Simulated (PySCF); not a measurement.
Members of one family of related compounds. Computed with PySCF 2.14.0, density-fitted response routines, TDDFT PBE0/def2-SVPD, vertical, gas phase, core orbitals frozen in the response, def2 core potentials past Kr. Geometries: PBE0-D3(BJ)/def2-SVP; one conformer of each isolated species. Triplets are in the Tamm–Dancoff approximation. Atoms past krypton carry core potentials; spin–orbit coupling is left out.

Question: Rank by computed LUMO energy, highest first.
A. ZrF2(OMe)2 (`C[O][Zr]([F])([F])[O]C`)
B. Zr(OH)2(OMe)2 (`C[O][Zr]([OH])([OH])[O]C`)
C. Zr(NCS)2(OMe)2 (`C[O][Zr]([N]=C=S)([N]=C=S)[O]C`)
D. ZrH2(OMe)2 (`[H][Zr]([H])([O]C)[O]C`)

Answer: B (-0.07 eV), A (-0.31 eV), D (-1.23 eV), C (-2.07 eV).

| SMILES | LUMO (eV) | gap (eV) | T1 (eV) | f (S1) | HOMO (eV) | α (au) | S1 mainly |
| --- | --- | --- | --- | --- | --- | --- | --- |
| C[O][Zr]([OH])([OH])[O]C | -0.07 | 7.61 | 6.46 | 0.000 | -7.69 | 85.5 | H→L (94%) |
| C[O][Zr]([F])([F])[O]C | -0.31 | 8.20 | 6.45 | 0.000 | -8.50 | 73.7 | H→L+2 (81%) |
| [H][Zr]([H])([O]C)[O]C | -1.23 | 6.22 | 3.94 | 0.000 | -7.44 | 84.7 | H→L (97%) |
| C[O][Zr]([N]=C=S)([N]=C=S)[O]C | -2.07 | 5.25 | 3.71 | 0.000 | -7.32 | 182.4 | H-1→L (91%) |

H and L stand for HOMO and LUMO.

- `C[O][Zr]([OH])([OH])[O]C`: for S1 the Löwdin share of zirconium is at most 8% in HOMO and 58% in LUMO (ligand-to-metal charge transfer by this measure).
- `C[O][Zr]([F])([F])[O]C`: for S1 the Löwdin share of zirconium is at most 9% in HOMO and 67% in LUMO+2 (ligand-to-metal charge transfer by this measure).
- `[H][Zr]([H])([O]C)[O]C`: for S1 the Löwdin share of zirconium is 43% in HOMO and 79% in LUMO.
- `C[O][Zr]([N]=C=S)([N]=C=S)[O]C`: for S1 the Löwdin share of zirconium is at most 9% in HOMO-1 and 42% in LUMO.

Run times: 4 timed runs behind this (TDDFT PBE0/def2-SVPD; inputs of 13 to 17 atoms) needed 3 to 6.5 min of wall time each, on one thread of AMD EPYC. The hosts were shared with other jobs.
